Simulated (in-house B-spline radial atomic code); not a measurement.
Ionising Sg²⁸⁺ with different functionals

Computed with a B-spline radial code for spherical atoms: four-component Dirac-Coulomb Hamiltonian, Fermi nucleus of rms radius 5.96664 fm, spin-restricted, spherical fractional occupations for the functionals. The ionisation energy is the difference of two self-consistent energies, [Xe] 4f14 5d10 → [Xe] 4f14 5d9, without Breit or QED terms; ε is the level of the shell that loses the electron (mean over j). The electron is taken from both j subshells in proportion to 2j + 1, so the result is a j average, not the step between ground levels.

```tsv
method	rung	ΔSCF (eV)	-ε(5d) (eV)
LDA VWN5	LDA	896.41	877.69
PW91	GGA	896.48	877.78
PBE	GGA	896.36	877.66
BLYP	GGA	895.88	877.18
```

Task: How do they compare with the NIST value?

Result: NIST lists 885 eV ± 4 (tabulated theory, ground level to ground level). Errors run from +10.88 to +11.48 eV. The correlated functionals all miss on the same side by more than they spread, so the cause is common to them (Breit-QED terms, spin polarisation, the choice among j levels, multiplet and fine-structure energies, or a listed next ion that isn't the cheapest removal here) and closeness doesn't rank the functionals.

Cost: 4 timed runs behind this took 2.4 to 3 s of wall time each, on one thread (processor not recorded).
